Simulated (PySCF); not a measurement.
C6H17N2Si (SMILES [CH2]N(C)[Si](C)(C)N(C)C), doublet, at a GFN2-xTB geometry. Base run: MP2/STO-3G in PySCF.

Input for PySCF:
```python
from pyscf import gto, scf, mp

mol = gto.Mole()
mol.atom = '''
    C     1.998874   -0.612181    1.371393
    N     1.482944   -0.382192    0.114880
    C     2.049960   -1.199986   -0.929442
    Si    0.027150    0.543950   -0.151007
    C     0.048209    2.019638    1.064060
    C     0.010460    1.179195   -1.942587
    N    -1.336118   -0.514183    0.042411
    C    -1.386370   -1.455335    1.137988
    C    -2.651899   -0.186202   -0.453825
    H     2.956650   -1.091631    1.442111
    H     1.667741    0.021833    2.166945
    H     3.140055   -1.122520   -0.914653
    H     1.684828   -0.870414   -1.896903
    H     1.781555   -2.252261   -0.795181
    H    -0.161496    1.695789    2.079070
    H    -0.713201    2.746562    0.796383
    H     1.003764    2.534148    1.073834
    H     0.989816    1.536129   -2.242335
    H    -0.676935    2.011920   -2.042850
    H    -0.298899    0.413596   -2.645921
    H    -1.955526   -1.058880    1.987596
    H    -1.867220   -2.381350    0.809435
    H    -0.376802   -1.679542    1.472051
    H    -2.566221    0.487918   -1.300149
    H    -3.163202   -1.097263   -0.777771
    H    -3.268188    0.294528    0.315869
'''
mol.basis = 'sto-3g'
mol.charge = 0
mol.spin = 1
mol.verbose = 3
mol.build()

mf = scf.UHF(mol)
mf.kernel()

pt = mp.MP2(mf, frozen=13)
pt.kernel()
print('E(MP2) = %.10f' % pt.e_tot)
```

Variants of this job, named by their change:

```
change           basis functions      E (Eh)  MP2 correlation (Eh)  SCF-reference HOMO (eV)  SCF-reference dipole (D)
---------------  ---------------  ----------  --------------------  -----------------------  ------------------------
base                          66  -627.87748              -0.42222                    -5.36                      0.82
basis = pcseg-0              119  -634.39098              -0.79774                    -7.38                      0.44
basis = 3-21G                119  -632.31089              -0.78977                    -7.15                      0.48
basis = 6-31G                119  -635.52729              -0.79931                    -7.25                      0.55
```

Totals compare only among sets that treat the same electrons; sets with core potentials leave the core out.

Open shells are given as the SCF converged; they aren't shown to be the lowest states, and a large step between rows can be another state.
